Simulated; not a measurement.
**Question.** Predict a relaxed structure of Cu(CNMe)H (C₂H₄CuN), charge 0, singlet, at PBE0-D4/def2-SVP.

**Answer.** 
```xyz
8

Cu   -0.768    1.834   -1.934
C    -0.251    0.607   -0.639
N     0.066   -0.165    0.176
C     0.459   -1.095    1.154
H     0.931   -1.965    0.676
H    -0.418   -1.433    1.725
H     1.179   -0.632    1.844
H    -1.198    2.848   -3.002
```
Point group C3v (tolerance 0.1 Å). The metal has 2 neighbours: C 1.86 Å, H 1.53 Å. This is one stationary point.

The PBE0-D4/def2-SVP relaxation behind this (8 atoms in its input) needed 7 s on 4 threads of Arm Neoverse V1. The host was shared, so the time is rough. The program was a development build.
